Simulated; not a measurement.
Two isomers of CH7FOSi2: A = `O[SiH2]C[SiH2]F`, B = `OC(F)([SiH3])[SiH3]`.

Computed with an electronic-structure code on PBE0-D4/def2-TZVP structures; ΔE is electronic, products minus reactants. CBS: MP2 limit from def2 TZ/QZ plus the TZ coupled-cluster correction, frozen cores. DFT in def2-TZVPP. B3LYP here is the variant with VWN-RPA as its local correlation; programs differ in this. One conformer a species, not always the lowest.

Task: Which is lower in electronic energy at CCSD(T)/CBS, and by how much? (Estimate.)

Result: Computed: A, by 103.3 kcal/mol.

Task: Give E(B) − E(A) in kcal/mol with PBE-D4, B2PLYP, HF/def2-TZVPP, CCSD(T)/def2-TZVPP, MP2/def2-TZVPP, CCSD/def2-TZVPP, B3LYP-D4. (Best estimate.)

Result: the program gave: PBE-D4 92.3, B2PLYP 101.9, HF/def2-TZVPP 106.1, CCSD(T)/def2-TZVPP 101.6, MP2/def2-TZVPP 107.1, CCSD/def2-TZVPP 103.0, B3LYP-D4 97.9. None reverses the order clearly.

Largest T1 diagnostic: 0.013.

From PBE to PBE0 (25 % exact exchange), in def2-TZVPP and without D4, E(B) − E(A) moves by +5.0 kcal/mol. The D4 term adds −0.7 kcal/mol with B3LYP and −0.4 kcal/mol with PBE0; it sums over pairs of atoms, weighted by their polarisabilities, and B3LYP, whose exchange is more repulsive, gets the larger term.

Wall-clock times of runs on species here (12 atoms): PBE-D4/def2-TZVPP single point (2 runs), 2.8 to 3.1 s each; CCSD(T)/def2-TZVPP single point (2 runs), 3.4 to 3.8 min each. They ran on 4 threads of Arm Neoverse V1. The hosts were shared, so the times are rough. The program was a development build.
